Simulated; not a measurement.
Calculated with an electronic-structure code (gas phase, PBE0-D4/def2-TZVP geometries, no zero-point term in ΔE). CCSD(T)/CBS adds triple-zeta CCSD(T) − MP2 to the extrapolated MP2 energy (def2 sets, frozen cores). This one scheme is used for every species. Functionals use def2-TZVPP. HSE06 is defined as in plane-wave codes. Each species was taken in one conformer, which may not be the lowest.

`NC(F)([SiH3])S` + `NBF` → `FBN[SiH3]` + `NC(F)S`  (ligand exchange at the Si–C bond)

```tsv
level	ΔE (kJ/mol)
PBE0-D4	-50.3
r2SCANh	-55.0
HSE06	-53.5
LC-ωPBE	-54.3
HF/def2-SVP	-69.0
CCSD/def2-SVP	-49.2
CCSD(T)/def2-TZVPP	-55.8
HF/CBS(def2)	-79.0
```

Problem. What does CCSD(T)/CBS give? (Estimate.)

Solution. The calculation gave: -54.3 kJ/mol. The listed levels differ from it by 4.0, -0.7, 0.8, 0.0, -14.7, 5.1, -1.5, -24.7 kJ/mol.

Largest T1 diagnostic among the species: 0.013.

From PBE to PBE0 (25 % exact exchange), in def2-TZVPP and without D4, ΔE moves by −6.8 kJ/mol. In def2-TZVPP, CCSD(T) changes the Hartree–Fock value by +21.8 kJ/mol (the triples alone add +3.8 kJ/mol) and MP2 changes it by +21.4 kJ/mol.

CCSD(T)/CBS has its own doubt, a few kJ/mol and more with outer-core shells, so smaller differences from it don't rank the levels.

Wall times of runs on species here (6 to 11 atoms): LC-wPBE/def2-TZVPP single point (3 runs), 1.7 to 2.1 s each; PBE0-D4/def2-TZVP vibrational analysis (4 runs), 11 s to 2 min each. They ran on 2 to 4 threads of Arm Neoverse V2 or Intel Xeon 6975P-C (where recorded). Some hosts were shared with other jobs. The program was a development build.
